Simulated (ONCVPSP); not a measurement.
lithium (Li): excitation energies, all-electron against ONCV

Li, optimised norm-conserving Vanderbilt (ONCV), made with ONCVPSP 4.0.1 (PW91, scalar-relativistic). Core [He], reference 2s0.5 2p0.5. Waves: 2s: rc 3.45 bohr, ncon 3, nbas 6, qcut 2.2 1/bohr, 3 projectors, debl 3 Ha; 2p: rc 4.00 bohr, ncon 3, nbas 7, qcut 2.2 1/bohr, 1 projector. Local part: polynomial inside 2.50 bohr (lpopt 5, dvloc0 0 Ha). Core correction: Teter function fitted to the true core (icmod 2), fcfact 0.65.

Energies are relative to the spin-unpolarised reference configuration 2s0.5 2p0.5; without spin polarisation the order of configurations can differ from experiment.

```
valence configuration  charge  ΔE all-electron (eV)  error AE − PS (meV)
              2s1 2p0       0                -0.892                 -4.8
            2s0.5 2p0    +0.5                 1.162                 +1.7
              2s0 2p1       0                 0.895                 -5.0
```

Timing: the ONCVPSP run behind this took 3.5 s on one thread (processor not recorded).
